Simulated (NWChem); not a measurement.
System: C2H5NOSi; SMILES C1O[Si@H](C)N=1

Excerpt of the output:

```
             Northwest Computational Chemistry Package (NWChem) 7.3.0
             --------------------------------------------------------

                             Geometry "geometry" -> ""
                             -------------------------

 Output coordinates in angstroms (scale by  1.889725989 to convert to a.u.)

  No.       Tag          Charge          X              Y              Z
 ---- ---------------- ---------- -------------- -------------- --------------
    1 C                    6.0000    -0.05062500    -1.95594200     0.49597700
    2 Si                  14.0000     0.05151800    -0.37739200    -0.46441900
    3 N                    7.0000     1.11947200     0.91996500     0.11663800
    4 C                    6.0000     0.01375600     1.52854500     0.34836100
    5 O                    8.0000    -1.11892800     0.83583500     0.03535200
    6 H                    1.0000    -0.05899800    -1.75188200     1.57647800
    7 H                    1.0000     0.81601100    -2.59655200     0.26750300
    8 H                    1.0000    -0.96255600    -2.51374600     0.23101200
    9 H                    1.0000     0.01683600    -0.59267500    -1.93527100
   10 H                    1.0000    -0.12698800     2.53802600     0.76862700

 Effective nuclear repulsion energy (a.u.)     226.8809481399

                              NWChem Property Module
                              ----------------------

                                 NWChem DFT Module
                                 -----------------

 Summary of "ao basis" -> "ao basis" (spherical)
 ------------------------------------------------------------------------------
       Tag                 Description            Shells   Functions and Types
 ---------------- ------------------------------  ------  ---------------------
 C                         def2-svpd                 8       20   4s2p2d
 Si                        def2-svpd                10       24   5s3p2d
 N                         def2-svpd                 8       20   4s2p2d
 O                         def2-svpd                 9       23   4s3p2d
 H                         def2-svpd                 4        8   2s2p

            General Information
            -------------------
          SCF calculation type: DFT
          Wavefunction type:  closed shell.
          No. of atoms     :    10
          No. of electrons :    46
           Alpha electrons :    23
            Beta electrons :    23
          Charge           :     0
          Spin multiplicity:     1
          Use of symmetry is: off; symmetry adaption is: off
          Maximum number of iterations: 150
          AO basis - number of functions:   147
                     number of shells:    63
          Convergence on energy requested:  1.00D-06
          Convergence on density requested:  1.00D-05
          Convergence on gradient requested:  5.00D-04

              XC Information
              --------------
                         B3LYP Method XC Potential
                     Hartree-Fock (Exact) Exchange  0.200
                        Slater Exchange Functional  0.800 local
                    Becke 1988 Exchange Functional  0.720 non-local
              Lee-Yang-Parr Correlation Functional  0.810
                  VWN I RPA Correlation Functional  0.190 local

             Grid Information
             ----------------
          Grid used for XC integration:  medium
          Radial quadrature: Mura-Knowles
          Angular quadrature: Lebedev.
          Tag              B.-S. Rad. Rad. Pts. Rad. Cut. Ang. Pts.
          ---              ---------- --------- --------- ---------
          C                   0.70       49          12.0       434
          Si                  1.10       88          10.0       590
          N                   0.65       49          11.0       434
          O                   0.60       49          11.0       434
          H                   0.35       45          13.0       434
          Grid pruning is: on
          Number of quadrature shells:   509
          Spatial weights used:  Erf1

      Superposition of Atomic Density Guess
      -------------------------------------

 Sum of atomic energies:        -495.42419151

      Non-variational initial energy
      ------------------------------

 Total energy =    -498.111885
 1-e energy   =   -1131.272458
 2-e energy   =     406.279625
 HOMO         =      -0.359679
 LUMO         =       0.012108

   convergence    iter        energy       DeltaE   RMS-Dens  Diis-err
 ---------------- ----- ----------------- --------- --------- ---------
 d= 0,ls=0.0,diis     1   -498.3778157937 -7.25D+02  1.76D-02  9.59D-01
 d= 0,ls=0.0,diis     2   -498.2743071722  1.04D-01  1.03D-02  2.09D+00
 d= 0,ls=0.0,diis     3   -498.4880502461 -2.14D-01  2.74D-03  5.64D-02
 d= 0,ls=0.0,diis     4   -498.4888520924 -8.02D-04  1.19D-03  5.55D-02
 d= 0,ls=0.0,diis     5   -498.4944515728 -5.60D-03  2.25D-04  1.09D-03
  Resetting Diis
 d= 0,ls=0.0,diis     6   -498.4945692557 -1.18D-04  5.20D-05  2.72D-05
 d= 0,ls=0.0,diis     7   -498.4945729135 -3.66D-06  1.67D-05  1.95D-06
 d= 0,ls=0.0,diis     8   -498.4945727768  1.37D-07  9.59D-06  3.04D-06

[...]

 DFT Linear Response polarizability / au
 Frequency  =       0.0773000 / au
 Wavelength =     589.4353558 / nm
              X              Y              Z
 -----------------------------------------------
 X      52.3620992     -0.7788207     -0.4984259
 Y      -0.7787377     67.7919969      3.0730597
 Z      -0.4984575      3.0730776     51.1528236
 -----------------------------------------------
 Eigenvalues =      52.3864613     68.3869859     50.5334726
 Isotropic   =      57.1023066
 Anisotropic =      17.0029158
 -----------------------------------------------

 Magnetic Dipole Response Matrix (nonzero elements):
```

Level: B3LYP/def2-SVPD. Geometry: optimised at PBE0/def2-SVP. B3LYP is NWChem's, with the RPA form of VWN correlation.

Q: Reconstruct the input file.

A: One answer among several that fit: the input that was run:
```
start job
memory heap 200 mb stack 900 mb global 1100 mb
geometry units angstroms noautosym nocenter noautoz
  C     -0.050625    -1.955942     0.495977
  Si     0.051518    -0.377392    -0.464419
  N      1.119472     0.919965     0.116638
  C      0.013756     1.528545     0.348361
  O     -1.118928     0.835835     0.035352
  H     -0.058998    -1.751882     1.576478
  H      0.816011    -2.596552     0.267503
  H     -0.962556    -2.513746     0.231012
  H      0.016836    -0.592675    -1.935271
  H     -0.126988     2.538026     0.768627
end
basis spherical
  C library def2-svpd
  Si library def2-svpd
  N library def2-svpd
  O library def2-svpd
  H library def2-svpd
end
dft
  xc b3lyp
  iterations 150
end
property
  response 1 0.0773
end
task dft property
```
